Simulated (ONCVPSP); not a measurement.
## Hardness and transferability of assorted potentials

Generated with ld1.x 7.5 (TM, RRKJ, ultrasoft, PAW), atompaw 4.2 or ONCVPSP 4.0.1. The cutoff is in Ry: for ld1.x and atompaw files where the sum of valence levels is converged to 10 mRy in a Bessel basis, for ONCV files where the hardest occupied wave has 1 mHa per electron of residual kinetic energy. The error is the largest all-electron minus pseudo excitation energy over each file’s own test configurations (ionisations up to +4, promotions, holes and added fractions of an electron), all of which were solved. The labels leave out finer settings (local radius, basis sizes, second energies), which also bear on the numbers. Spin-polarised tests are not counted. The rows are a selection from randomly drawn settings: files with unsolved tests, undetermined cutoffs or missed reference levels are left out.

A true bound ghost makes a file unfit for plane-wave use even where its test errors are small: the radial tests pick states by their node count and pass the ghost by.

```tsv
element	potential	cutoff (Ry)	largest error (meV)	bound ghosts
C	ONCV, PW91, non-relativistic, rc 1.05/3.00/3.00 (spd), local smoothed, core correction yes, reference 2s2 2p2, qcut 5.5/4.9/3.1, projectors 2/1/2	64	+2316	none
In	ONCV, BLYP, fully relativistic, rc 1.55/1.25/1.35 (spd), local smoothed, core correction no, reference 4s2 4p6 4d10 5s1.5 5p1.5, qcut 7.4/11.4/9.9, projectors 2/2/2	87	+0.5	none
Pm	ONCV, BLYP, scalar-relativistic, rc 2.50/3.25/2.90 (spd), local smoothed, core correction yes, reference 5s2 5p6 5d1 6s1.5 6p0.5, qcut 3.8/3.5/6.2, projectors 2/2/2	16	-19	none
Gd	ONCV, PBEsol, scalar-relativistic, rc 2.30/2.60/2.70/1.30 (spdf), local f, core correction yes, reference 4f7 5s2 5p6 5d1 6s1, qcut 5.7/4.1/5.8/15.9, projectors 2/1/3/0	184	+49	s, p
Po	ONCV, PBE, scalar-relativistic, rc 1.25/1.45/1.85 (spd), local smoothed, core correction no, reference 5s2 5p6 5d10 6s2 6p4, qcut 8.3/10.2/9.6, projectors 2/2/2	65	-24	none
At	ONCV, PBEsol, scalar-relativistic, rc 1.85/2.25 (sp), local s, core correction yes, reference 6s2 6p5, qcut 3.5/3.9, projectors 0/1	43	-88	none
```

Problem. Fill in the row for Co: ONCV, PBE, scalar-relativistic, rc 1.25/1.05/1.75 (spd), local smoothed, core correction no, reference 3s2 3p6 3d8 4s1, qcut 12.8/14/7.4, projectors 2/2/2.

Solution. cutoff 106 Ry, largest error +70 meV, bound ghosts: none.

Problem. Fill in the row for Ir: ONCV, PBEsol, scalar-relativistic, rc 1.80/1.45/2.35 (spd), local smoothed, core correction yes, reference 5s2 5p6 5d7 6s1.5, qcut 5.1/9.5/6, projectors 2/2/1.

Solution. cutoff 64 Ry, largest error -990 meV, bound ghosts: none.

Timing: 8 timed runs behind this needed 2.7 to 6.1 s of wall time each (median 4.1 s), on one thread (processor not recorded).
